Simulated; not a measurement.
Program: an electronic-structure code. Geometries: PBE0-D4/def2-TZVP. ΔE: electronic, gas phase. CCSD(T)/CBS adds triple-zeta CCSD(T) − MP2 to the extrapolated MP2 energy (def2 sets, frozen cores). Functionals use def2-TZVPP. B3LYP here is the variant with VWN-RPA as its local correlation; programs differ in this. One conformer a species, not always the lowest.

Consider the ligand exchange at the Si–O bond: `C[SiH](S)O[SiH3]` + `C[SiH2]BO` → `C[SiH2]BO[SiH3]` + `C[SiH](O)S`.

```
             level  ΔE (kcal/mol)  difference from CCSD(T)/CBS
            PBE-D4            5.6                         -0.1
         r2SCAN-D4            5.8                          0.1
           PBE0-D4            5.9                          0.2
          B3LYP-D4            6.1                          0.4
           ωB97X-V            5.9                          0.2
           ωB97M-V            5.9                          0.2
            B2PLYP            5.2                         -0.5
               PBE            4.8                         -0.9
            r2SCAN            5.6                         -0.1
              PBE0            5.1                         -0.6
             B3LYP            4.8                         -0.9
     HF/def2-TZVPP            5.2                         -0.5
    MP2/def2-TZVPP            5.8                          0.1
SCS-MP2/def2-TZVPP            5.7                          0.0
   CCSD/def2-TZVPP            5.7                          0.0
CCSD(T)/def2-TZVPP            5.7                          0.0
     HF/def2-QZVPP            5.3                         -0.4
    MP2/def2-QZVPP            5.8                          0.1
SCS-MP2/def2-QZVPP            5.7                          0.0
      HF/CBS(def2)            5.3                         -0.4
     MP2/CBS(def2)            5.8                          0.1
    CCSD/CBS(def2)            5.7                          0.0
       CCSD(T)/CBS            5.7                            0
```

Largest T1 diagnostic among the species: 0.013.

The D4 term adds +1.3 kcal/mol with B3LYP and +0.8 kcal/mol with PBE0; it sums over pairs of atoms, weighted by their polarisabilities, and B3LYP, whose exchange is more repulsive, gets the larger term.

CCSD(T)/CBS has its own doubt, a few kJ/mol and more with outer-core shells, so smaller differences from it don't rank the levels.

Wall times of runs on species here (10 to 14 atoms): PBE-D4/def2-TZVPP single point (4 runs), 1.6 to 4.2 s each; B3LYP-D4/def2-TZVPP single point (4 runs), 2.9 to 10 s each; wB97X-V/def2-TZVPP single point (4 runs), 4.1 to 15 s each; wB97M-V/def2-TZVPP single point (4 runs), 6 to 23 s each; PBE0-D4/def2-TZVP relaxation (4 runs), 31 s to 6.5 min each; CCSD(T)/def2-TZVPP single point (4 runs), 1.9 to 7.1 min each. They ran on 2 to 4 threads of various AMD EPYC and Arm Neoverse processors. The hosts were shared, and the program was a development build.
